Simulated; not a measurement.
Problem. Db+, 104 electrons, occupied as [Rn] 5f14 6d2 7s2. Calculated with a radial shooting solver on a logarithmic mesh with Libxc functionals: Dirac Kohn-Sham, LDA (Slater exchange, Perdew-Wang correlation), spin-unpolarised, spherical densities, point nucleus; open shells are shared between the two j in proportion to 2j + 1; speed of light set to 13703.6 atomic units (100 times the physical value, a model run).

Spin-orbit splittings of the eigenvalues, e(l+1/2) - e(l-1/2), with zeta = 2 splitting/(2l+1) and mean radii in bohr:

| shell | occ. | splitting (eV) | zeta (eV) | <r> j=l-1/2 | <r> j=l+1/2 |
|---|---|---|---|---|---|
| 2p | 6 | 0.4759 | 0.3173 | 0.05046 | 0.05046 |
| 3p | 6 | 0.1106 | 0.07375 | 0.1396 | 0.1396 |
| 3d | 10 | 0.03160 | 0.01264 | 0.1203 | 0.1203 |
| 4p | 6 | 0.03042 | 0.02028 | 0.3055 | 0.3055 |
| 4d | 10 | 0.008083 | 0.003233 | 0.2975 | 0.2975 |
| 4f | 14 | 0.002605 | 0.0007442 | 0.2770 | 0.2770 |
| 5p | 6 | 0.008123 | 0.005415 | 0.6321 | 0.6321 |
| 5d | 10 | 0.001868 | 0.0007473 | 0.6796 | 0.6796 |
| 5f | 14 | 0.0003842 | 0.0001098 | 0.8463 | 0.8463 |
| 6p | 6 | 0.001285 | 0.0008564 | 1.509 | 1.509 |
| 6d | 2 | ? | ? | 2.127 | 2.127 |

Estimate the 6d splitting.

Solution. 0.0001544 eV (zeta = 0.00006177 eV).

Cost: the run behind this took 0.23 s of wall time on one thread (processor not recorded).
